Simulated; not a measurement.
Consider the hydrogenolysis of a C–B bond: `F/C=C(\Cl)BS` + H₂ → `F/C=C/Cl` + `BS`.

Calculated with an electronic-structure code (gas phase, PBE0-D4/def2-TZVP geometries, no zero-point term in ΔE). CCSD(T)/CBS adds triple-zeta CCSD(T) − MP2 to the extrapolated MP2 energy (def2 sets, frozen cores). This one scheme is used for every species. Double bonds are as drawn, so ΔE can hold a change between cis and trans. DFT in def2-TZVPP. One conformer a species, not always the lowest.

```json
{"species": "`F/C=C(\\Cl)BS`", "PBE-D4 energy (Eh)": "-1060.63371"}
{"species": "H₂", "PBE-D4 energy (Eh)": "-1.16621"}
{"species": "`F/C=C/Cl`", "PBE-D4 energy (Eh)": "-637.13260"}
{"species": "`BS`", "PBE-D4 energy (Eh)": "-424.65436"}
```

Problem. Work out ΔE.

Solution. ΔE = (-637.13260) + (-424.65436) − (-1060.63371) − (-1.16621) = 0.01296 Eh = +0.35 eV. CCSD(T)/CBS gives +0.25 eV.

Largest T1 diagnostic among the species: 0.015.

From PBE to PBE0 (25 % exact exchange), in def2-TZVPP and without D4, ΔE moves by −0.06 eV. The D4 term adds +0.15 eV with B3LYP and +0.08 eV with PBE0; it sums over pairs of atoms, weighted by their polarisabilities, and B3LYP, whose exchange is more repulsive, gets the larger term. In def2-TZVPP, CCSD(T) changes the Hartree–Fock value by +0.31 eV (the triples alone add +0.08 eV) and MP2 changes it by +0.43 eV.

B3LYP here is the variant with VWN-RPA as its local correlation; programs differ in this.

Wall times of runs on species here (2 to 9 atoms): PBE-D4/def2-TZVPP single point (4 runs), 0.1 to 2.6 s each; PBE0-D4/def2-TZVPP single point (4 runs), 0.05 to 3.6 s each; PBE0-D4/def2-TZVP relaxation (4 runs), 0.15 to 38 s each; CCSD(T)/def2-TZVPP single point (4 runs), 0.1 s to 3.1 min each. They ran on 2 to 4 threads of AMD EPYC 7R13 or Arm Neoverse V1 (where recorded). Some hosts were shared with other jobs. The program was a development build.
